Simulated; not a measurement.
Tb+, configuration [Kr] 4d10 4f11 5p6 6s1 (not the ground configuration). Method: scalar-relativistic Kohn-Sham, LDA (Slater exchange, Perdew-Zunger correlation), spin-polarised, spherical densities, finite nucleus; open shells are filled with parallel spins first (spin-orbit coupling, left out, can overturn this in heavy ions); Fermi nuclear charge, rms radius 5.06 fm; computed with a radial shooting solver on a logarithmic mesh with Libxc functionals.

Local quantities along the radius. ELF = 1/(1 + alpha^2) is the electron localisation function; alpha = (tau - tau_W)/tau_unif compares the Pauli kinetic energy density with that of the uniform gas (summed over spins); s = |grad rho|/(2 (3 pi^2)^(1/3) rho^(4/3)) is the reduced gradient; r v_xc is r times the local exchange-correlation potential of spin up (hartree bohr). tau is taken from the large components.

r (bohr)    ELF    alpha       s    r v_xc
0.001432  0.999  0.02506  0.7153  -0.09498
0.001941  0.999  0.02707  0.6400   -0.1229
0.002631  0.999  0.03059  0.5900   -0.1578
0.003565  0.999  0.03657  0.5617   -0.2004
0.00487   0.998  0.04733  0.5531   -0.2524
0.006601  0.996  0.06678  0.5644   -0.3099
0.008946  0.989   0.1058  0.5963   -0.3709
0.01212   0.964   0.1931  0.6487   -0.4295
0.01656   0.853   0.4148  0.7094   -0.4801
0.02245   0.549   0.9059  0.7069   -0.5191
0.03042   0.331    1.422  0.5227   -0.5680
0.04123   0.451    1.103  0.3044   -0.6615
0.05633   0.706   0.6457  0.3140   -0.7893
0.07634   0.703   0.6493  0.4445   -0.8780
0.1035    0.410    1.200  0.4662   -0.9116
0.1402    0.418    1.180  0.2375    -1.008
0.1916    0.719   0.6253  0.3051    -1.167
0.2596    0.592   0.8300  0.5597    -1.163
0.3518    0.233    1.815  0.3563    -1.112
0.4768    0.638   0.7536  0.2005    -1.308
0.6514    0.678   0.6892  0.4614    -1.375
0.8829    0.362    1.327  0.6469    -1.231
1.197     0.310    1.492  0.5580    -1.131
1.622     0.429    1.153  0.7143    -1.064
2.215     0.243    1.763   1.147   -0.9081
3.002     0.121    2.694   1.405   -0.7658
4.069     0.289    1.570   1.743   -0.6681
5.515     0.362    1.328   3.601   -0.4984
7.534     0.061    3.925   10.71   -0.2680
10.21     0.000    44.83   45.48  -0.09674

On this mesh the ELF has minima near r = 0.030, 0.12, 0.35, 1.0, 3.0 bohr, which separate the shells, and maxima near 0.066 (0.74), 0.22 (0.73), 0.56 (0.72), 1.6 (0.43), 4.7 (0.38).

Run time: the calculation behind this needed 0.38 s (wall time) on one thread (processor not recorded).
